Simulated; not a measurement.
Trial structure: H6O2Si2 (intended: SMILES O[SiH2][SiH2]O), flat 2D drawing with 0.05 A of noise.

```xyz
10

O     -2.6279     1.0151    -0.0064
Si    -0.9764     0.2974    -0.0213
Si     0.9883    -0.3028    -0.0324
O      2.6245    -0.9863     0.0150
H     -3.4118     0.2122     0.0611
H     -1.4467    -1.1685    -0.0428
H     -0.3921     1.7775    -0.0346
H      0.4020    -1.6566     0.0065
H      1.3674     1.1364     0.0537
H      3.4728    -0.3243     0.0010
```
Charge 0, spin multiplicity 1.

The numbers are results of PBE/def2-TZVP, restricted as run, not measurements.

After 27 energy evaluations the energy has fallen by 163.9 kcal/mol and the intended bonds are there. The end point (C2): minimum.

Final geometry:
```xyz
10

O     -1.6347     1.0078    -1.0076
Si    -1.1734     0.0724     0.2995
Si     1.1723    -0.0669     0.3051
O      1.6384    -1.0259    -0.9831
H     -2.5884     1.0813    -1.1661
H     -1.7970    -1.2933     0.2439
H     -1.6095     0.6911     1.5999
H      1.6035    -0.6617     1.6181
H      1.7962     1.2976     0.2268
H      2.5927    -1.1023    -1.1367
```

Another start of this set ends 0.41 kcal/mol lower at this level (same bonds; that end against this one: another conformation, H–O–Si–Si torsions 51° against 175°; C2). Bonds are judged by distance (1.2 times the sum of covalent radii, 1.32 for bridging hydrogen, 1.5 where pieces are held stiffly; atoms across a flat four-ring of two O, N, S or halogen bridges, and doubly bridged s-block atoms, are not joined).
